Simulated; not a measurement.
The erbium ion Er3+, 65 electrons, occupied as [Kr] 4d10 4f11 5s1 5p6 6s1 (not the ground configuration). Method: Dirac Kohn-Sham, PBE, spin-unpolarised, spherical densities, finite nucleus; open shells are shared between the two j in proportion to 2j + 1; Fermi nuclear charge, rms radius 5.2516 fm; computed with a radial shooting solver on a logarithmic mesh with Libxc functionals.

Spin-orbit splittings of the eigenvalues, e(l+1/2) - e(l-1/2), with zeta = 2 splitting/(2l+1) and mean radii in bohr:

shell  occ.  splitting (eV)  zeta (eV)  <r> j=l-1/2  <r> j=l+1/2
2p        6           916.8      611.2      0.07147      0.07875
3p        6           192.6      128.4       0.2146       0.2283
3d       10           42.08      16.83       0.2013       0.2055
4p        6           43.40      28.93       0.5167       0.5480
4d       10           7.910      3.164       0.5757       0.5867
4f       11           1.176     0.3359       0.7460       0.7571
5p        6           6.197      4.131        1.342        1.430
5d        0          0.6219     0.2487        1.944        1.983
6p        0           1.061     0.7072        3.297        3.457

Run time: the calculation behind this took 0.12 s on one thread (processor not recorded).
